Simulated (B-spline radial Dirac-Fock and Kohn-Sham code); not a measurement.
**How the binding energies of At⁶³⁺ add up**

System: astatine as At⁶³⁺, [Ar] 3d4; nuclear rms radius 5.5391 fm (A = 210).

Input file task.json (cfg lists n, l and occupation; rrms is the nuclear radius in fm):

```json
{"items": [{
  "Z": 85,
  "q": 63,
  "cfg": [[1, 0, 2], [2, 0, 2], [2, 1, 6], [3, 0, 2], [3, 1, 6], [3, 2, 4]],
  "A": 210,
  "rrms": 5.5391,
  "do": ["binding"]
}]}
```

Run with: `python xray_run.py task.json out`

Model: multi-electron Dirac-Fock with separately optimised hole states, Breit and Lamb-shift corrections added in first order. Program: a B-spline atomic structure program. Correlation and solid-state effects are left out. Energies are counted from the vacuum level.

All terms are in eV, carry their sign (relaxation lowers the binding energy) and add up to the binding energy; ⟨r⟩ is the mean radius of the orbital in the initial state.

```csv
subshell,−ε (Koopmans),relaxation,Gaunt,retardation,self-energy,vacuum polarisation,binding energy,⟨r⟩ (bohr)
K,101018.2,-45.01,-404.66,38.39,-249.89,55.92,100413.0,0.015
L1,22128.7,-12.97,-48.00,3.52,-39.43,8.38,22040.2,0.063
L2,21456.5,-16.63,-78.85,7.29,-2.29,0.73,21366.7,0.052
L3,18821.3,-13.40,-51.41,11.32,-3.64,-0.24,18763.9,0.061
M1,8394.1,-1.83,-11.36,1.04,-10.21,2.13,8373.9,0.158
M2,8110.7,-2.30,-18.54,1.81,-0.97,0.22,8091.0,0.148
M3,7444.5,-1.77,-12.23,3.01,-1.18,-0.06,7432.3,0.163
"M4,5",6992.2,-2.46,-6.92,1.22,0.26,-0.07,6984.3,0.144
```

For the deepest level, K (1s), the Breit terms make up -0.365 % of the binding energy, QED -0.193 % and orbital relaxation -0.045 %.

Spin-orbit splittings: 2p 2602.8 eV, 3p 658.7 eV.

Going to the tabulated ground configuration of the next ion removes an electron from M4,5 (3d), computed at 6984.3 eV. NIST lists 7068 ± 19 eV as the ionisation energy of this species (theoretical), +83.73 eV from the computed value. Where a p, d or f shell is open in either ion the computed value averages over both j values and all terms, while the table refers to the lowest levels; that difference holds spin-orbit splitting (largest in heavy or highly charged ions), term energies where several electrons share open shells, and correlation, and it can reach 10 % or more.
